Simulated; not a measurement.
The numbers below are computed, except where a source is named.
Species: Ir XLVII. Configuration: [Ar] 3d10 4s2 4p1. Code: a radial shooting solver on a logarithmic mesh with Libxc functionals. Model: non-relativistic Kohn-Sham, PBEsol, spin-polarised, spherical densities, point nucleus; open shells are filled with parallel spins first (spin-orbit coupling, left out, can overturn this in heavy ions); relativity is left out, which matters for an element this heavy.

Unscreened Slater integrals over Kohn-Sham orbitals (hartree). They are taken over the spin-up orbitals.

integral,value
"F0(4p,4p)",2.2704
"F2(4p,4p)",1.1829
"F0(4p,4s)",2.2552
"G1(4p,4s)",1.5124
"F0(4p,3d)",2.8798
"F2(4p,3d)",0.83192
"G1(4p,3d)",0.26994
"G3(4p,3d)",0.27312
"F0(4p,3p)",2.8106
"F2(4p,3p)",0.90781
"G0(4p,3p)",0.24199
"G2(4p,3p)",0.29432
"F0(4s,4s)",2.2419
"F0(4s,3d)",2.8351
"G2(4s,3d)",0.25537
"F0(4s,3p)",2.7699
"G1(4s,3p)",0.28580
"F0(3d,3d)",5.3115
"F2(3d,3d)",2.7345
"F4(3d,3d)",1.7659
"F0(3d,3p)",4.8633
"F2(3d,3p)",2.3280
"G1(3d,3p)",2.4507
"G3(3d,3p)",1.6450
"F0(3p,3p)",4.5977
"F2(3p,3p)",2.3219

Derived for the open shells (J is the average intra-shell exchange parameter used in DFT+U). 4p: J = F2/5 = 0.2366 hartree.

Timing: the run behind this took 0.12 s of wall time on one thread (processor not recorded).
